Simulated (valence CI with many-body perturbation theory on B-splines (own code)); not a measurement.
# Rn V: calculated level list

Computed by valence CI with perturbative core correlation (CI+MBPT): four valence electrons over a frozen Dirac-Fock core [Xe] 4f14 5d10, radial functions for each j: 11 s, 11 p, 9 d, 7 f, 5 g, 2 h, 1 i, with the one-electron correlation potential Σ1, the two-electron term Σ2, the three-electron term Σ3, Breit, model QED; selected CI, second order for the rest, scaled by the run's own slope (own B-spline code, finite nucleus).

No measured spectrum was set against this ion. As an estimate, levels hold to about 250 cm⁻¹ or 0.2 % of their energy and the worst to 1 %, as in measured heavy ions of charge 2 to 7; those with d or f electrons hold less well. Core correlation moves these levels by up to 15000 cm⁻¹, and in measured spectra 5 to 20 % of such shifts remained as error; rates that hang on mixing are uncertain with them. The list stops below the first excitations out of the core.

Levels 1 to 45 of 51, with energies above the lowest level, (6s^2 6p1/2^2) J=0. "Leading %" is the weight of the configuration and term that name the level; weights of strongly mixed levels are sums over their largest components and can fall short. In the jj column 3d3/2^4 stands for four electrons in 3d with j = 3/2. Lifetimes count E1, E2, E3, M1 and M2 decay at the calculated energies, and are blank where another channel may lead or the interval is too uncertain; long ones can be off by a factor of two.

```tsv
No.	Configuration	Term	J	E (eV)	Leading %	Second component	Lifetime	Leading jj
1	6s2.6p2	3P	0	0.000	76	22 % 6s2.6p2 1S		6s^2 6p1/2^2 (97 %)
2	6s2.6p2	3P	1	4.278	98		1.78 ms	6s^2 6p1/2 6p3/2 (98 %)
3	6s2.6p2	1D	2	4.950	55	43 % 6s2.6p2 3P	33.9 ms	6s^2 6p1/2 6p3/2 (97 %)
4	6s2.6p2	3P	2	9.823	55	42 % 6s2.6p2 1D	735 μs	6s^2 6p3/2^2 (96 %)
5	6s2.6p2	1S	0	11.566	75	22 % 6s2.6p2 3P	368 μs	6s^2 6p3/2^2 (95 %)
6	6s.6p3	5S°	2	16.590	56	29 % 6s.6p3 3P°	4.99 ns	6s 6p1/2^2 6p3/2 (81 %)
7	6s.6p3	3D°	1	18.712	49	18 % 6s.6p3 3P°	541 ps	6s 6p1/2^2 6p3/2 (73 %)
8	6s.6p3	3D°	2	20.427	39	28 % 6s.6p3 5S°	21.0 ns	6s 6p1/2 6p3/2^2 (68 %)
9	6s2.6p.6d	3F°	2	20.774	63	25 % 6s2.6p.6d 1D°	3.97 ns	6s^2 6p1/2 6d3/2 (91 %)
10	6s.6p3	3D°	3	21.451	52	21 % 6s2.6p.6d 3D°	1.43 ns	6s 6p1/2 6p3/2^2 (52 %)
11	6s2.6p.6d	3D°	1	22.680	47	17 % 6s2.6p.6d 1P°	49.9 ps	6s^2 6p1/2 6d3/2 (71 %)
12	6s2.6p.6d	3P°	2	22.944	27	26 % 6s.6p3 3D°	114 ps	6s^2 6p1/2 6d5/2 (58 %)
13	6s2.6p.6d	3F°	3	22.953	47	37 % 6s.6p3 3D°	198 ps	6s^2 6p1/2 6d5/2 (50 %)
14	6s2.6p.7s	3P°	0	23.023	51	43 % 6s.6p3 3P°	993 ps	6s^2 6p1/2 7s (51 %)
15	6s2.6p.7s	3P°	1	23.319	60	25 % 6s2.6p.7s 1P°	111 ps	6s^2 6p1/2 7s (86 %)
16	6s2.6p.7s	3P°	0	23.628	47	45 % 6s.6p3 3P°	128 ps	6s^2 6p1/2 7s (47 %)
17	5f.6s2.6p	3G	3	23.904	67	23 % 5f.6s2.6p 1F	25.4 ns	5f5/2 6s^2 6p1/2 (96 %)
18	6s.6p3	3P°	1	24.020	34	28 % 6s.6p3 3D°	181 ps	6s 6p1/2 6p3/2^2 (66 %)
19	6s.6p3	1D°	2	24.468	41	17 % 6s2.6p.6d 3D°	98.3 ps	6s 6p1/2 6p3/2^2 (50 %)
20	5f.6s2.6p	3D	3	24.477	42	35 % 5f.6s2.6p 3F	13.2 ns	5f7/2 6s^2 6p1/2 (95 %)
21	5f.6s2.6p	3G	4	24.679	49	30 % 5f.6s2.6p 3F	35.7 ns	5f7/2 6s^2 6p1/2 (94 %)
22	5f.6s2.6p	3F	2	24.839	58	20 % 5f.6s2.6p 3D	11.6 ns	5f5/2 6s^2 6p1/2 (93 %)
23	6s.6p3	3S°	1	25.295	39	25 % 6s.6p3 1P°	62.7 ps	6s 6p1/2 6p3/2^2 (79 %)
24	6s2.6p.6d	3P°	2	26.469	32	29 % 6s2.6p.6d 1D°	1.13 ns	6s^2 6p3/2 6d5/2 (66 %)
25	6s2.6p.6d	3F°	4	26.713	97		179 μs	6s^2 6p3/2 6d5/2 (97 %)
26	6s2.6p.6d	3D°	3	27.303	41	30 % 6s2.6p.6d 3F°	59.5 ps	6s^2 6p3/2 6d3/2 (72 %)
27	6s2.6p.6d	3D°	2	27.417	43	16 % 6s.6p3 1D°	42.4 ps	6s^2 6p3/2 6d3/2 (73 %)
28	6s2.6p.6d	3P°	1	27.456	35	32 % 6s2.6p.6d 3D°	51.4 ps	6s^2 6p3/2 6d3/2 (76 %)
29	6s2.6p.7p	3D	1	27.575	70	24 % 6s2.6p.7p 1P	888 ps	6s^2 6p1/2 7p1/2 (97 %)
30	6s2.6p.6d	3P°	0	27.682	87	9 % 6s.6p3 3P°	56.8 ps	6s^2 6p3/2 6d3/2 (87 %)
31	6s2.6p.7p	3P	0	28.275	72	24 % 6s2.6p.7p 1S	879 ps	6s^2 6p1/2 7p1/2 (96 %)
32	6s2.6p.7s	1P°	1	28.316	28	25 % 6s2.6p.6d 3P°	210 ps	6s^2 6p3/2 7s (43 %)
33	6s2.6p.7s	3P°	2	28.640	93		208 ps	6s^2 6p3/2 7s (93 %)
34	6s2.6p.6d	1F°	3	28.841	59	32 % 6s2.6p.6d 3D°	53.9 ps	6s^2 6p3/2 6d5/2 (74 %)
35	5f.6s2.6p	1F	3	28.931	45	26 % 5f.6s2.6p 3G	15.1 ns	5f5/2 6s^2 6p3/2 (79 %)
36	5f.6s2.6p	3F	4	29.189	59	37 % 5f.6s2.6p 3G	15.0 ns	5f7/2 6s^2 6p3/2 (59 %)
37	5f.6s2.6p	3G	5	29.250	96		45.6 ns	5f7/2 6s^2 6p3/2 (96 %)
38	6s2.6p.7p	3P	1	29.316	49	25 % 6s2.6p.7p 3S	538 ps	6s^2 6p1/2 7p3/2 (96 %)
39	6s2.6p.7p	3D	2	29.333	50	24 % 6s2.6p.7p 1D	635 ps	6s^2 6p1/2 7p3/2 (88 %)
40	5f.6s2.6p	3D	3	29.592	52	33 % 5f.6s2.6p 3F	14.8 ns	5f7/2 6s^2 6p3/2 (78 %)
41	5f.6s2.6p	3D	2	29.768	60	27 % 5f.6s2.6p 3F	4.65 ns	5f5/2 6s^2 6p3/2 (83 %)
42	6s2.6p.7s	1P°	1	29.801	37	27 % 6s2.6p.6d 1P°	52.1 ps	6s^2 6p3/2 7s (48 %)
43	6s.6p3	3P°	2	29.821	30	25 % 6s.6p3 1D°	53.8 ps	6s 6p3/2^3 (56 %)
44	5f.6s2.6p	3D	1	30.063	96		11.8 ns	5f5/2 6s^2 6p3/2 (96 %)
45	5f.6s2.6p	1G	4	30.622	77	10 % 5f.6s2.6p 3G	46.5 ns	5f5/2 6s^2 6p3/2 (57 %)
```

The ionisation energy to 6s2.6p 2P°_1/2 of the next ion comes out as 53.365 eV (NIST: 52.9 ± 1.9 eV (theoretical)). All 51 levels together are meant to be complete up to 34.258 eV.

The calculation behind this took 7.8 min of wall time on one thread of Intel Xeon at 2.3 GHz. The host was shared, so the time is rough.
